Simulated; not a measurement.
A set of 12 reactions (redistribution), with CCSD(T)/CBS values in kJ/mol:

```json
{"reaction": "`C[O][GeH]([F])[Cl]` + `CN[SiH2][GaH2]` → `C[NH][GeH]([Cl])[O]C` + `F[SiH2][GaH2]`", "ΔE": "-36.7"}
{"reaction": "`C[O][GeH]([F])[Cl]` + `O[SiH2][AlH][Cl]` → `C[O][GeH]([OH])[Cl]` + `F[SiH2][AlH][Cl]`", "ΔE": "-20.4"}
{"reaction": "`C[S][K]` + `FC([SiH3])S` → `[F][K]` + `CSC([SiH3])S`", "ΔE": "-93.4"}
{"reaction": "`[AlH2][NH][SiH2]O[SiH3]` + `[OH][InH2]` → `O[SiH2][NH][AlH2]` + `[SiH3][O][InH2]`", "ΔE": "-1.8"}
{"reaction": "`C[O][GeH]([CH3])[SH]` + `[CH3][Ga]([F])[SeH]` → `C[O][GeH]([CH3])[SeH]` + `[CH3][Ga]([F])[SH]`", "ΔE": "4.5"}
{"reaction": "`OB(O)O` + `C[SiH2][S][Ti]([Cl])([Cl])[Cl]` → `C[SiH2]SB(O)O` + `[OH][Ti]([Cl])([Cl])[Cl]`", "ΔE": "53.7"}
{"reaction": "`CO[SiH2]P` + `S[S][GeH3]` → `CO[SiH2][S][GeH3]` + `PS`", "ΔE": "-97.2"}
{"reaction": "`COB(N)O` + `C[O][In]([SH])[SH]` → `COB(N)OC` + `[OH][In]([SH])[SH]`", "ΔE": "-4.4"}
{"reaction": "`C[NH][GeH]([F])[F]` + `[Cl][In]([Cl])[GeH3]` → `[F][GeH]([F])[GeH3]` + `C[NH][In]([Cl])[Cl]`", "ΔE": "61.2"}
{"reaction": "`[SiH3][SiH2][GeH2][GeH2][SiH2][GeH3]` + `O[SiH2][SiH3]` → `O[SiH2][GeH3]` + `[SiH3][SiH2][GeH2][GeH2][SiH2][SiH3]`", "ΔE": "-1.5"}
{"reaction": "`CS[SiH](O)S` + `[CH3][SnH2][Cl]` → `O[SiH](S)Cl` + `C[S][SnH2][CH3]`", "ΔE": "0.1"}
{"reaction": "`[OH][SnH]([Cl])[Cl]` + `O[SiH2]CBr` → `[OH][Sn]([Cl])([Cl])[Br]` + `C[SiH2]O`", "ΔE": "-154.2"}
```

Program: an electronic-structure code. Geometries: PBE0-D4/def2-TZVP. ΔE: electronic, gas phase. CCSD(T)/CBS adds triple-zeta CCSD(T) − MP2 to the extrapolated MP2 energy (def2 sets, frozen cores). This one scheme is used for every species. DFT in def2-TZVPP. B3LYP here is the variant with VWN-RPA as its local correlation; programs differ in this. Elements past krypton have def2 core potentials. For Br, Ga, Ge, In, K, Se, Sn, Ti outer-core shells are correlated without core-valence functions, which leaves a few kJ/mol of doubt a bond. Scalar relativity is left out up to krypton. Each species was taken in one conformer, which may not be the lowest.

(1) Give the mean, mean absolute and largest difference (level minus CCSD(T)/CBS, kJ/mol) for: PBE-D4, PBE0-D4, ωB97X-V, B3LYP, HF/def2-TZVPP, MP2/def2-TZVPP, SCS-MP2/def2-TZVPP, CCSD/def2-TZVPP, CCSD(T)/def2-TZVPP, HF/def2-QZVPP, MP2/def2-QZVPP, SCS-MP2/def2-QZVPP, HF/CBS(def2), MP2/CBS(def2). (Best estimate.)

The largest T1 diagnostic in the set is 0.024, for `[OH][Ti]([Cl])([Cl])[Cl]` (customary mark 0.02).

CCSD(T)/CBS is a level of theory with its own doubt, and the functionals carry their triple-zeta basis error, so these figures describe this set and don't rank the functionals.

## Answers

(1) Computed: 
```
             level  mean  mean absolute  largest
            PBE-D4   2.9            5.6     12.9
           PBE0-D4   2.5            4.0     10.7
           ωB97X-V   0.8            5.0    -23.1
             B3LYP   2.8            5.9     23.8
     HF/def2-TZVPP   2.9            9.5     46.7
    MP2/def2-TZVPP   0.8            3.1     12.1
SCS-MP2/def2-TZVPP   1.3            2.5      6.0
   CCSD/def2-TZVPP   1.5            4.3     18.5
CCSD(T)/def2-TZVPP   2.0            2.9     14.6
     HF/def2-QZVPP   2.4            9.1     42.5
    MP2/def2-QZVPP  -0.5            3.7     14.4
SCS-MP2/def2-QZVPP   0.1            1.7      5.1
      HF/CBS(def2)   2.4            9.0     42.0
     MP2/CBS(def2)  -1.2            4.4    -17.7
```

Wall times of runs on species here (2 to 20 atoms): PBE-D4/def2-TZVPP single point (47 runs), 0.4 to 12 s each on 2 to 8 threads, plus one NVIDIA H100 GPU for 8 of the runs; PBE0-D4/def2-TZVPP single point (47 runs), 0.4 to 15 s each on 2 to 8 threads, plus one NVIDIA H100 GPU for 8 of the runs; CCSD(T)/def2-QZVPP single point (6 runs), 2.8 to 47 s each on 2 threads, plus one NVIDIA H100 GPU for 4 of the runs; MP2/def2-QZVPP single point (41 runs), 4.5 to 55 s each on 2 to 8 threads, plus one NVIDIA H100 GPU for 11 of the runs; CCSD(T)/def2-TZVPP single point (47 runs), 0.45 s to 6.3 min each on 2 to 8 threads, plus one NVIDIA H100 GPU for 14 of the runs; PBE0-D4/def2-TZVP vibrational analysis (35 runs), 3.5 s to 3.9 min each on 2 to 8 threads, plus one NVIDIA H100 GPU for 4 of the runs. They ran on various AMD EPYC, Arm Neoverse and Intel Xeon processors (where recorded). Some hosts and some GPUs were shared, and the program was a development build.
